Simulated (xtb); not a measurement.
C2H3O2, charge -1, singlet, geometry from GFN2-xTB (a state made from the parent by changing its charge); GFN1-xTB run with xtb 6.7.1.

Here is a job for xtb.
```
$ xtb mol.xyz --gfn 1 --chrg -1 --hess --json

# file mol.xyz
7

C     -1.34062645    -0.25966587    -0.01125242
C      0.21626183     0.03938918    -0.00046918
O      0.95675427    -0.95319656    -0.04878472
O      0.52496979     1.23833985     0.06043305
H     -1.75985557     0.00983710     0.95822432
H     -1.52384791    -1.31573598    -0.20416257
H     -1.82390135     0.34641276    -0.77691885
```

Write the output that xtb gives for this input, abridged.


```
   ID    Z sym.   atoms
    1    6 C      1, 2
    2    8 O      3, 4
    3    1 H      5-7

           -------------------------------------------------
          |                Calculation Setup                |
           -------------------------------------------------

           -------------------------------------------------
          |                 G F N 1 - x T B                 |
           -------------------------------------------------

          ...................................................
          :                      SETUP                      :
          :.................................................:
          :  # basis functions                  22          :
          :  # atomic orbitals                  22          :
          :  # shells                           14          :
          :  # electrons                        24          :
          :  # halogen bonds                     0          :
          :  max. iterations                   250          :
          :  Hamiltonian                  GFN1-xTB          :
          :  restarted?                      false          :
          :  GBSA solvation                  false          :
          :  PC potential                    false          :
          :  electronic temp.          300.0000000     K    :
          :  accuracy                    1.0000000          :
          :  -> integral cutoff          0.2500000E+02      :
          :  -> integral neglect         0.1000000E-07      :
          :  -> SCF convergence          0.1000000E-05 Eh   :
          :  -> wf. convergence          0.2000000E-04 e    :
          :  Broyden damping             0.4000000          :
          :  net charge                         -1          :
          :  unpaired electrons                  0          :
          ...................................................

 iter      E             dE          RMSdq      gap      omega  full diag
   1    -15.5073154 -0.155073E+02  0.854E+00    6.91       0.0  T
   2    -15.6178197 -0.110504E+00  0.489E+00    5.72       1.0  T
   3    -15.6193518 -0.153212E-02  0.221E+00    6.24       1.0  T
   4    -15.6224159 -0.306411E-02  0.159E-01    6.00       1.0  T
   5    -15.6225178 -0.101891E-03  0.582E-02    6.04       1.0  T
   6    -15.6225437 -0.259185E-04  0.375E-03    6.02      10.1  T
   7    -15.6225438 -0.880148E-07  0.162E-03    6.02      23.4  T
   8    -15.6225438 -0.176191E-07  0.401E-04    6.02      94.2  T
   9    -15.6225438 -0.940389E-09  0.221E-05    6.02    1710.0  T
  10    -15.6225438 -0.323830E-11  0.150E-06    6.02   25220.3  T

   *** convergence criteria satisfied after 10 iterations ***

         :::::::::::::::::::::::::::::::::::::::::::::::::::::
         ::                     SUMMARY                     ::
         :::::::::::::::::::::::::::::::::::::::::::::::::::::
         :: total energy             -15.503113833840 Eh    ::
         :: gradient norm              0.012258142951 Eh/a0 ::
         :: HOMO-LUMO gap              6.018740310402 eV    ::
         ::.................................................::
         :: SCC energy               -15.622543807114 Eh    ::
         :: -> electrostatic           0.252666120439 Eh    ::
         :: repulsion energy           0.120895578526 Eh    ::
         :: dispersion energy         -0.001465605251 Eh    ::
         :: halogen bond corr.         0.000000000000 Eh    ::
         :: add. restraining           0.000000000000 Eh    ::
         :: total charge              -1.000000000000 e     ::
         :::::::::::::::::::::::::::::::::::::::::::::::::::::

           -------------------------------------------------
          |                Numerical Hessian                |
           -------------------------------------------------
step length          :   0.00500
SCC accuracy         :   0.30000
Hessian scale factor :   1.00000
frozen atoms in %    :   0.00000    0
RMS gradient         :   0.01226 !! INCOMPLETELY OPTIMIZED GEOMETRY !!
estimated CPU  time      0.00 min

writing file <hessian>.

 projected vibrational frequencies (cm⁻¹)
eigval :       -0.00    -0.00     0.00     0.00     0.00     0.00
eigval :     -153.09   425.39   599.33   623.68   856.04   953.73
eigval :      969.37  1303.24  1353.01  1477.19  1478.94  1774.32
eigval :     3024.18  3064.35  3075.23
           -------------------------------------------------
          |                Property Printout                |
           -------------------------------------------------

    * Orbital Energies and Occupations

         #    Occupation            Energy/Eh            Energy/eV
      -------------------------------------------------------------
         1        2.0000           -0.5251905             -14.2912
         2        2.0000           -0.5189040             -14.1201
         3        2.0000           -0.4453994             -12.1199
         4        2.0000           -0.3724513             -10.1349
         5        2.0000           -0.3548404              -9.6557
         6        2.0000           -0.3385625              -9.2128
         7        2.0000           -0.3355563              -9.1310
         8        2.0000           -0.3111467              -8.4667
         9        2.0000           -0.2965799              -8.0703
        10        2.0000           -0.2280791              -6.2063
        11        2.0000           -0.2122743              -5.7763
        12        2.0000           -0.1917423              -5.2176 (HOMO)
        13                          0.0294424               0.8012 (LUMO)
        14                          0.0580236               1.5789
        15                          0.1184099               3.2221
        16                          0.1217598               3.3133
        17                          0.2834400               7.7128
        18                          0.4533546              12.3364
[...]
     #   Z sym  total        # sym  WBO       # sym  WBO       # sym  WBO
 ---------------------------------------------------------------------------
     1   6 C    3.965 --     6 H    0.992     7 H    0.987     5 H    0.984
                             2 C    0.885
     2   6 C    3.891 --     3 O    1.501     4 O    1.499     1 C    0.885
     3   8 O    1.778 --     2 C    1.501     4 O    0.187
     4   8 O    1.775 --     2 C    1.499     3 O    0.187
     5   1 H    1.015 --     1 C    0.984
     6   1 H    1.021 --     1 C    0.992
     7   1 H    1.017 --     1 C    0.987
 ---------------------------------------------------------------------------

Topologies differ in total number of bonds
Writing topology from bond orders to xtbtopo.mol

 dipole moment from electron density (au)
     X       Y       Z
  -1.6373  -0.3050  -0.0065  total (Debye):    4.233

           -------------------------------------------------
          |               Frequency Printout                |
           -------------------------------------------------
 projected vibrational frequencies (cm⁻¹)
eigval :       -0.00    -0.00     0.00     0.00     0.00     0.00
eigval :     -153.09   425.39   599.33   623.68   856.04   953.73
eigval :      969.37  1303.24  1353.01  1477.19  1478.94  1774.32
eigval :     3024.18  3064.35  3075.23
 reduced masses (amu)
   1: 15.02   2: 13.63   3: 14.74   4: 12.57   5: 13.91   6:  9.47   7:  2.12   8: 10.49
   9:  8.32  10: 12.19  11: 12.91  12:  7.19  13:  5.16  14:  3.29  15: 14.43  16:  1.64
  17:  1.68  18: 13.12  19:  1.25  20:  2.00  21:  2.01
 IR intensities (km·mol⁻¹)
   1: 19.90   2: 16.12   3: 23.57   4:  7.01   5:  0.20   6:  1.42   7:  0.14   8:  0.16
   9: 29.99  10: 12.44  11:188.02  12: 96.98  13:  4.15  14: 53.70  15:362.84  16:  1.99
  17:  8.08  18:798.17  19:  6.27  20: 43.33  21: 48.37
 Raman intensities (Ä⁴*amu⁻¹)
   1:  0.00   2:  0.00   3:  0.00   4:  0.00   5:  0.00   6:  0.00   7:  0.00   8:  0.00
   9:  0.00  10:  0.00  11:  0.00  12:  0.00  13:  0.00  14:  0.00  15:  0.00  16:  0.00
  17:  0.00  18:  0.00  19:  0.00  20:  0.00  21:  0.00
 output can be read by thermo (or use thermo option).
Molecule has no symmetry elements
It seems to be the C1 point group
 writing <g98.out> molden fake output.
 recommended (thermochemical) frequency scaling factor: 1.0
           -------------------------------------------------
          |             Thermodynamic Functions             |
           -------------------------------------------------

c1  symmetry found (for desy threshold:  0.10E+00) used in thermo

          ...................................................
          :                      SETUP                      :
          :.................................................:
          :  # frequencies                          14      :
          :  # imaginary freq.                       1      :
          :  linear?                             false      :
          :  only rotor calc.                    false      :
          :  symmetry                               c1      :
          :  rotational number                       1      :
          :  scaling factor                  1.0000000      :
          :  rotor cutoff                   50.0000000 cm⁻¹ :
          :  imag. cutoff                  -20.0000000 cm⁻¹ :
          :.................................................:

    mode    ω/cm⁻¹     T·S(HO)/kcal·mol⁻¹    T·S(FR)/kcal·mol⁻¹   T·S(vib)
   ------------------------------------------------------------------------
   ------------------------------------------------------------------------

   temp. (K)  partition function   enthalpy   heat capacity  entropy
                                   cal/mol     cal/K/mol   cal/K/mol   J/K/mol
 298.15  VIB   1.33                  486.158      5.296      2.199
         ROT  0.344E+05              888.752      2.981     23.740
         INT  0.458E+05             1374.910      8.277     25.939
         TR   0.439E+27             1481.254      4.968     38.130
         TOT                        2856.1643    13.2454    64.0691   268.0650

       T/K    H(0)-H(T)+PV         H(T)/Eh          T*S/Eh         G(T)/Eh
   ------------------------------------------------------------------------
    298.15    0.455159E-02    0.523430E-01    0.304413E-01    0.219017E-01
   ------------------------------------------------------------------------

         :::::::::::::::::::::::::::::::::::::::::::::::::::::
         ::                  THERMODYNAMIC                  ::
         :::::::::::::::::::::::::::::::::::::::::::::::::::::
         :: total free energy         -15.481212101122 Eh   ::
         ::.................................................::
         :: total energy              -15.503113833840 Eh   ::
         :: zero point energy           0.047791431024 Eh   ::
         :: G(RRHO) w/o ZPVE           -0.025889698306 Eh   ::
         :: G(RRHO) contrib.            0.021901732718 Eh   ::
         :::::::::::::::::::::::::::::::::::::::::::::::::::::
imag cut-off (cm-1) :    5.00
 found            1  significant imaginary frequency
 writing imag mode distorted coords to xtbhess.xyz
 for further optimization.

           -------------------------------------------------
          | TOTAL ENERGY              -15.503113833840 Eh   |
          | TOTAL ENTHALPY            -15.450770815222 Eh   |
          | TOTAL FREE ENERGY         -15.481212101122 Eh   |
          | GRADIENT NORM               0.012258149044 Eh/α |
          | HOMO-LUMO GAP               6.018739926696 eV   |
           -------------------------------------------------
########################################################################
[WARNING] Runtime exception occurred
-1- hessian_numhess: Hessian on incompletely optimized geometry!
########################################################################

normal termination of xtb
```
